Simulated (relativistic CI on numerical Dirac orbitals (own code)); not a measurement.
**Es48+: q coefficients and field-shift factors**

These numbers are calculated, not measured: Dirac-Coulomb-Breit CI, KLI orbitals optimised for each configuration, derivatives by finite differences, unscaled Slater integrals, QED left out (own radial code, finite nucleus).

CI space (outside the closed core [Ar] 3d10 4p6 4d10): 4s2 4f5, 4s2 4f4 5s, 4s2 4f3 5s2, 4s 4f4 5s2, 4f5 5s2. Levels of other configurations are missing.

With x = (α/α₀)² − 1 an excitation energy changes as ω = ω₀ + qx; K = 2q/ω₀ is the relative enhancement. Terms are leading LS components, so labels can repeat. The field-shift factor is F = δν/δ⟨r²⟩ for the transition from the lowest level.

Lowest level 4s2 4f5 4G°_5/2.

| Level | ω₀ (cm⁻¹) | q (cm⁻¹) | K | F (GHz/fm²) |
| --- | --- | --- | --- | --- |
| 4s2 4f5 6H°_7/2 | 133240 | 160700 | 2.41 | 24.6 |
| 4s2 4f5 6H°_5/2 | 146740 | 157800 | 2.15 | 24.6 |
| 4s2 4f5 4F°_3/2 | 154202 | 157800 | 2.05 | 24.9 |
| 4s2 4f5 6F°_1/2 | 170293 | 164500 | 1.93 | 26.3 |
| 4s2 4f5 2L°_15/2 | 177695 | 147200 | 1.66 | 24.7 |
| 4s2 4f5 6H°_9/2 | 182699 | 171300 | 1.88 | 27.7 |
| 4s2 4f5 4I°_11/2 | 196549 | 163200 | 1.66 | 27.2 |
| 4s2 4f5 4L°_13/2 | 202340 | 161300 | 1.59 | 27.2 |
| 4s2 4f5 6F°_7/2 | 213182 | 186900 | 1.75 | 30.6 |
| 4s2 4f5 4G°_9/2 | 237458 | 184400 | 1.55 | 31.1 |
| 4s2 4f5 4P°_5/2 | 257589 | 178700 | 1.39 | 30.9 |
| 4s2 4f5 4G°_11/2 | 265632 | 186400 | 1.4 | 32.3 |
| 4s2 4f5 4P°_3/2 | 281558 | 165900 | 1.18 | 30.1 |
| 4s2 4f5 6H°_9/2 | 302982 | 298700 | 1.97 | 47.6 |
| 4s2 4f5 6F°_5/2 | 309765 | 313700 | 2.03 | 49.6 |
| 4s2 4f5 4M°_15/2 | 315844 | 311600 | 1.97 | 49.9 |
| 4s2 4f5 6H°_11/2 | 320567 | 316400 | 1.97 | 50.5 |
| 4s2 4f5 4F°_3/2 | 320594 | 316700 | 1.98 | 50.3 |
| 4s2 4f5 4L°_13/2 | 326870 | 319000 | 1.95 | 51.1 |
| 4s2 4f5 2P°_1/2 | 327617 | 305400 | 1.86 | 49.1 |
| 4s2 4f5 2G°_7/2 | 328406 | 287700 | 1.75 | 47 |
| 4s2 4f5 4M°_17/2 | 332701 | 304600 | 1.83 | 49.7 |
| 4s2 4f5 4G°_7/2 | 348799 | 314800 | 1.8 | 51.1 |

At this charge energies of transitions that change n are usually good to better than 1 %, and those within a shell (Δn = 0) to a few per cent.
